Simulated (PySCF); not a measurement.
# Competing steps

Reactants: CH₄BFO ([CH3][O][BH][F]) (brackets give SMILES or just the links). Saddle points were found for several chosen steps; others may exist. Gas-phase electronic energies, without zero-point energy, by CCSD(T) at an estimated basis limit (MP2 extrapolated from triple and quadruple zeta, plus CCSD(T) − MP2 in triple zeta); PySCF 2.14 with density fitting (its default auxiliary sets; JK sets also for MP2 and CCSD(T)), def2-TZVPP and QZVPP, frozen cores, on PBE0-D4/def2-TZVP structures. Extrapolation: Hartree–Fock as exp(−7.88 √X), correlation as X^−2.97. No counterpoise correction.

Question: Rank the steps by the energy of their saddle points, lowest first, and give each saddle's height above the lowest. (Judge from chemistry; the value comes from the calculation.)
A. ring closure by C–H transfer, to CH₂BFO ([F][B]1[CH2][O]1) + H₂ (breaks or loosens B–H, C–H; forms B–C, H–H)
B. ring closure by C–H transfer, to CH₃BO ([BH]1[CH2][O]1) + HF (breaks or loosens B–F, C–H; forms B–C, F–H)

Answer: By the calculation: A (0.000 eV), B (0.568 eV). Heights count from the lowest.

The lowest of these saddles lies at 3.346 eV relative to the reactant.

Question: Does the lowest of these saddles lead to the lowest end structure (the products still in contact)? (A judgement: the text doesn't fix the answer.)

Answer: By the calculation: Yes. Relative to the reactant, the ends lie at 2.181 (CH₂BFO ([F][B]1[CH2][O]1) + H₂); 3.031 (CH₃BO ([BH]1[CH2][O]1) + HF) eV.

No T1 diagnostic of these runs exceeds 0.015.

For scale, one of the runs: CCSD(T)/def2-TZVPP, 180 basis functions, launched by `OMP_NUM_THREADS=4 python run.py`. Time: 6.7 min of wall clock on 4 CPU threads of an AMD EPYC; the host was shared. Peak host memory: 2 GiB.
